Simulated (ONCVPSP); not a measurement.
**Cf (Z = 98): excitation energies, all-electron against ONCV**

californium (Cf), optimised norm-conserving Vanderbilt (ONCV), made with ONCVPSP 4.0.1 (BLYP, scalar-relativistic). Core [Xe] 4f14 5d10, reference 5f10 6s2 6p6 7s2. Waves: 6s+7s: rc 2.10 bohr, ncon 3, nbas 7, qcut 6.4 1/bohr, 2 projectors; 6p: rc 2.25 bohr, ncon 4, nbas 7, qcut 5.7 1/bohr, 2 projectors, debl 1.5 Ha; d scattering state at 0.39 Ha: rc 2.00 bohr, ncon 4, nbas 7, qcut 4.1 1/bohr, 2 projectors, debl 2.6 Ha; 5f: rc 0.90 bohr, ncon 4, nbas 9, qcut 14.1 1/bohr, local. Local part: the f channel. Core correction: Teter function, fcfact 3.25, rcfact 1.25.

In the d channel the program set the typed energies aside and used 0.050, 2.650 Ha.

Energies are relative to the spin-unpolarised reference configuration 5f10 6s2 6p6 7s2; without spin polarisation the order of configurations can differ from experiment.

Task: Give the all-electron excitation energy and the error of the potential for: 5f10 6s2 6p6 7s1; 5f10 6s2 6p6 7s0; 5f9 6s2 6p6 7s0; 5f10 6s2 6p6 7s1.5.

Result:

| valence configuration | charge | ΔE all-electron (eV) | error AE − PS (meV) |
| --- | --- | --- | --- |
| 5f10 6s2 6p6 7s1 | +1 | 6.585 | -4.8 |
| 5f10 6s2 6p6 7s0 | +2 | 19.052 | -13 |
| 5f9 6s2 6p6 7s0 | +3 | 44.357 | +38 |
| 5f10 6s2 6p6 7s1.5 | +0.5 | 2.601 | -1.9 |

Levels in the configuration 5f10 6s2 6p6 7s1:

```csv
level,all-electron (eV),pseudo (eV)
5f,-10.490,-10.485
6s,-62.810,-62.804
6p,-30.625,-30.621
7s,-9.422,-9.422
```

Note: ghosts flagged at negative energy: s at -494.6 eV, p at -175.4 eV; GHOST(+) flagged for d at 23.0 eV, s at 138.4 eV. A true bound ghost makes a file unfit for plane-wave use.

The ONCVPSP run behind this needed 11 s of wall time on one thread (processor not recorded).
